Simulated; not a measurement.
A set of 12 reactions (substitution), with CCSD(T)/CBS values in kJ/mol:

```csv
reaction,ΔE
`COB(S)Cl` + `[OH][Ga]([OH])[Br]` → `C[O][Ga]([OH])[Br]` + `OB(S)Cl`,9.1
`B[CH]([GaH2])[SiH2]F` + H–F → `BC(F)[SiH2]F` + `[GaH3]`,168.7
`C[N]=[Nb]([F])([F])[F]` + `[OH][InH][Br]` → `C[O][InH][Br]` + `[NH]=[Nb]([F])([F])[F]`,48.3
`CC(=S)C(C)F` + `FC1NCO1` → `CN1COC1F` + `CC(=S)CF`,37.6
`O/C=C/[SiH3]` + H–F → `F/C=C/[SiH3]` + H₂O,17.8
`CCCOCF` + HI → `CCCI` + `OCF`,-40.1
`C=CSCC` + `O[SiH](O)N[SiH2]F` → `CN([SiH2]F)[SiH](O)O` + `C=CSC`,54.2
`CC(C)BS` + `[NH]1[AlH][SiH2]1` → `C[N]1[AlH][SiH2]1` + `CCBS`,32.7
`C[SiH]1[SiH2][Se]1` + `[OH][Ge][OH]` → `C[O][Ge][OH]` + `[SiH2]1[SiH2][Se]1`,95.5
`CCNCF` + H₂S → `CCNCS` + H–F,-5.6
`BCC(=N)N` + CH₃SH → `CSC(=N)N` + `BC`,-3.9
`Br/C=C/I` + H–F → `F/C=C\I` + HBr,31.2
```

Isolated molecules relaxed with PBE0-D4/def2-TZVP; ΔE leaves out vibrations. CCSD(T)/CBS is the MP2 limit (def2-TZVPP, def2-QZVPP) plus CCSD(T) − MP2 in def2-TZVPP, frozen cores. This one scheme is used for every species. Double bonds are as drawn, so ΔE can hold a change between cis and trans. DFT in def2-TZVPP. B3LYP here is the variant with VWN-RPA as its local correlation; programs differ in this. def2 core potentials past Kr. For Br, Ga, Ge, I, In, Nb, Se outer-core shells are correlated without core-valence functions, which leaves a few kJ/mol of doubt a bond. Scalar relativity is left out up to krypton. One conformer a species, not always the lowest.

Q: Give the mean, mean absolute and largest difference (level minus CCSD(T)/CBS, kJ/mol) for: PBE-D4, r2SCAN-D4, ωB97M-V, B2PLYP, PBE, r2SCAN, PBE0, B3LYP, HF/def2-TZVPP, MP2/def2-TZVPP, MP2/def2-QZVPP, HF/CBS(def2), MP2/CBS(def2), CCSD/CBS(def2). (Estimate.)

A: Computed: 
| level | mean | mean absolute | largest |
| --- | --- | --- | --- |
| PBE-D4 | -4.6 | 7.2 | -26.1 |
| r2SCAN-D4 | -3.5 | 7.5 | -25.5 |
| ωB97M-V | -2.8 | 7.0 | -26.0 |
| B2PLYP | -3.0 | 6.9 | -25.9 |
| PBE | -5.2 | 8.7 | -33.8 |
| r2SCAN | -3.7 | 7.9 | -27.3 |
| PBE0 | -3.2 | 6.5 | -25.2 |
| B3LYP | -6.0 | 11.7 | -44.4 |
| HF/def2-TZVPP | -5.5 | 15.3 | -48.9 |
| MP2/def2-TZVPP | 2.8 | 4.8 | 11.3 |
| MP2/def2-QZVPP | 3.0 | 6.6 | 15.0 |
| HF/CBS(def2) | -5.7 | 15.5 | -49.5 |
| MP2/CBS(def2) | 3.3 | 8.0 | 18.1 |
| CCSD/CBS(def2) | -0.2 | 1.8 | -4.9 |

The largest T1 diagnostic in the set is 0.021, for `[NH]=[Nb]([F])([F])[F]` (customary mark 0.02).

CCSD(T)/CBS is a level of theory with its own doubt, and the functionals carry their triple-zeta basis error, so these figures describe this set and don't rank the functionals.

Wall times of runs on species here (2 to 15 atoms): PBE-D4/def2-TZVPP single point (45 runs), 0.2 to 14 s each on 2 to 4 threads, plus one NVIDIA H100 GPU for 5 of the runs; B97M-V/def2-TZVPP single point (30 runs), 0.45 to 21 s each on 2 to 4 threads; MP2/def2-QZVPP single point (33 runs), 4.3 to 44 s each on 2 to 4 threads, plus one NVIDIA H100 GPU for 6 of the runs; PBE0-D4/def2-TZVP vibrational analysis (29 runs), 0.8 s to 9.2 min each on 2 to 4 threads, plus one NVIDIA H100 GPU for one of the runs. They ran on various AMD EPYC, Arm Neoverse and Intel Xeon processors (where recorded). Some hosts and some GPUs were shared with other jobs. The program was a development build.
